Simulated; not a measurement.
Born–Oppenheimer molecular dynamics of Cl₂GeH₄S (8 atoms, charge 0, multiplicity 1). It starts at the highest image of a converged band. Of that band: Neighbouring images differ by up to 2.3 eV, so the band resolves the path poorly. A vibrational analysis at the climbing image gives one clearly imaginary mode, 1455i cm⁻¹: a first-order saddle point.

Level of theory: RKS B3LYP-D4/def2-SVP.

```json
{"ensemble": "NVE (velocity Verlet)", "time step": "0.5 fs", "steps asked": "132", "starting velocities drawn for": "100 K", "seed": "7814"}
```

First frame:

```xyz
8
Properties=species:S:1:pos:R:3
Ge -0.269 0.006 -0.100
H -0.191 -0.802 1.495
H 1.168 0.530 0.098
Cl -0.903 1.355 -1.746
Cl -0.625 -1.927 -1.027
S -2.301 0.662 1.348
H -2.950 -0.399 0.808
H -1.131 -0.298 1.796
```

Q: How far do the bonds stretch over the last three quarters of this one trajectory? (Pairs bonded in most of those frames.)

A: 
```json
{"bond": "Ge1–H2", "mean (Å)": "1.542", "spread (Å)": "0.062", "shortest": "1.45", "longest": "1.65"}
{"bond": "Ge1–H3", "mean (Å)": "1.550", "spread (Å)": "0.032", "shortest": "1.50", "longest": "1.60"}
{"bond": "Ge1–Cl4", "mean (Å)": "2.246", "spread (Å)": "0.014", "shortest": "2.21", "longest": "2.26"}
{"bond": "Ge1–Cl5", "mean (Å)": "2.202", "spread (Å)": "0.030", "shortest": "2.14", "longest": "2.23"}
{"bond": "S6–H7", "mean (Å)": "1.355", "spread (Å)": "0.010", "shortest": "1.34", "longest": "1.37"}
{"bond": "S6–H8", "mean (Å)": "1.375", "spread (Å)": "0.066", "shortest": "1.27", "longest": "1.47"}
```

Pairs bonded in part of these frames only: Ge1–S6 37 %.

Mean temperature of the second half: 1816 K. The conserved energy stayed within 0.18 meV per atom of its start (net change 0.14 meV per atom), so the integration is sound. The kinetic energy rose, since the run started high on the potential surface and went downhill. It ends in pieces (Cl2GeH2 + H2S), so much of that is their flight and rotation, not heat. A run of 0.066 ps of so small a system gives no equilibrium averages. The orbitals stay closed-shell, which can raise the energy where a bond breaks towards radicals; this wasn't checked here.

Time of the run: 8.7 min on 2 threads of Intel(R) Xeon(R) Platinum 8259CL CPU @ 2.50GHz (Skylake/Cascade Lake), with other jobs on the host, peak memory 0.29 GiB.
